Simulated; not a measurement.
The input (input.yaml):

```yaml
crystal:
  periodic: [false, false, false]
  atoms:
    - { symbol: B, position_ang: [-0.248596, 0.133577, 0.367916] }
    - { symbol: "N", position_ang: [0.255477, 0.112654, 1.866157] }
    - { symbol: H, position_ang: [-0.33626, -0.328405, 2.542055] }
    - { symbol: H, position_ang: [1.205373, -0.161813, 2.023127] }
    - { symbol: H, position_ang: [0.566114, -0.228318, -0.430543] }
    - { symbol: H, position_ang: [-1.366866, -0.289801, 0.24645] }
    - { symbol: O, position_ang: [-0.278793, 1.73044, 0.438273] }
    - { symbol: C, position_ang: [-1.461221, 2.450474, 0.207681] }
    - { symbol: H, position_ang: [-1.733463, 2.362407, -0.835697] }
    - { symbol: H, position_ang: [-2.278847, 2.074981, 0.814958] }
    - { symbol: H, position_ang: [-1.288098, 3.493312, 0.441126] }
    - { symbol: H, position_ang: [0.026678, 1.366095, 1.514698] }
basis:
  gaussian: { orbitals: "6-31G*" }
hamiltonian:
  xc: hf
phonons: {}
```

Run as:

```bash
$ dft run input.yaml --threads 1 --pin off --max-ram 2048MiB --backend cpu --events-out ev --progress --plain --runs-dir out
```

Hardware: 1 thread of Arm Neoverse V2, on a shared host.

Problem. Roughly how long does this run take, and how much memory?

Solution. 62 s, with a peak of 0.14 GiB, for 0 ionic steps.
